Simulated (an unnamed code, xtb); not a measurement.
One start, two levels: [pentafluorosilicate]− (intended: SMILES F[Si-](F)(F)(F)F), bond Si2-F6 stretched by 0.5 A.

```xyz
6

F      0.9472    -1.4491    -0.0658
Si     0.0570    -0.0647    -0.0057
F      0.1351    -0.0231    -1.6494
F      0.5927     0.1295     1.5417
F     -1.4281    -0.6410     0.2319
F     -0.3037     2.0484    -0.0527
```
Charge -1, spin multiplicity 1.

With GFN2-xTB in xtb 6.7.1 the first stationary point (minimum) lies 103.5 kJ/mol below the start; the intended bonds are there; point group D3h.

Problem. What does B3LYP (VWN5)/def2-TZVPD, restricted in the unnamed code give from the same start?

Solution. The same connectivity: the first stationary point (minimum) lies 132.3 kJ/mol below the start; the intended bonds are there; point group D3h.
Distances (Å): F1–Si2 1.635, Si2–F3 1.678, Si2–F4 1.678, Si2–F5 1.635, Si2–F6 1.634; angles (°): F1–Si2–F3 90.0, F1–Si2–F4 90.0, F1–Si2–F5 120.1, F1–Si2–F6 120.0, F3–Si2–F4 180.0, F3–Si2–F5 90.0, F3–Si2–F6 90.0, F4–Si2–F5 90.0, F4–Si2–F6 90.0, F5–Si2–F6 120.0.  Bonds are judged by distance (1.2 times the sum of covalent radii, 1.32 for bridging hydrogen, 1.5 where pieces are held stiffly; atoms across a flat four-ring of two O, N, S or halogen bridges, and doubly bridged s-block atoms, are not joined).
